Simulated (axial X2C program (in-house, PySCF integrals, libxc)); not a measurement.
**Spin–orbit effects down a group: molecules with Be (ions), PBE0**

Computed with an in-house all-electron X2C program for linear molecules (integrals from PySCF), spin-free (one-electron X2C) or two-component (2c: spin–orbit coupling with atomic mean-field Coulomb and Gaunt terms, which also bring small scalar terms), in Dyall basis sets with cores contracted in-house; open shells are unrestricted.

Basis sets: At dyall-cv3z, Be dyall-cv3z, Br dyall-cv3z, Cl dyall-av3z, F dyall-av3z.

```json
{"molecule": "BeF⁺", "spin-free state": "M_S = 0, Λ = 0", "Re (Å)": "1.312", "ωe (cm⁻¹)": "1462.3", "De (eV)": "5.97", "2c state": "Ω = 0", "Re 2c (Å)": "1.312", "ωe 2c (cm⁻¹)": "1462.2", "De 2c (eV)": "5.97"}
{"molecule": "BeCl⁺", "spin-free state": "M_S = 0, Λ = 0", "Re (Å)": "1.716", "ωe (cm⁻¹)": "1021.0", "De (eV)": "4.49", "2c state": "Ω = 0", "Re 2c (Å)": "1.716", "ωe 2c (cm⁻¹)": "1020.7", "De 2c (eV)": "4.49"}
{"molecule": "BeBr⁺", "spin-free state": "M_S = 0, Λ = 0", "Re (Å)": "1.858", "ωe (cm⁻¹)": "871.0", "De (eV)": "4.02", "2c state": "Ω = 0", "Re 2c (Å)": "1.859", "ωe 2c (cm⁻¹)": "868.8", "De 2c (eV)": "3.92"}
{"molecule": "BeAt⁺", "spin-free state": "M_S = 0, Λ = 0", "Re (Å)": "2.153", "ωe (cm⁻¹)": "691.1", "De (eV)": "3.37", "2c state": "Ω = 0", "Re 2c (Å)": "2.200", "ωe 2c (cm⁻¹)": "598.7", "De 2c (eV)": "2.77"}
```

Fragments in 2c: F + Be+, Cl + Be+, Br + Be+, At + Be+. Each entry is the lowest single determinant of a limited PBE0 search at one distance. De goes to single-determinant-based atoms at the same level (for ions the charge split of lowest energy) and is withheld (n/a) where an atom does not fit its ground term or J level. Main or longest-lived isotopes. Some light 2c atoms are not at their ground J level, so De misses part of their lowering (0.04 eV or less). The functionals have no current term, which raises determinants with orbital currents.

Cost: 8 timed runs behind this (inputs of 2 atoms) took 1.6 to 9.3 s of wall time each (median 3.3 s), on one thread of Arm Neoverse V1 or Intel Xeon Platinum 8488C (Sapphire Rapids). The hosts were shared with other jobs, which can slow a run.
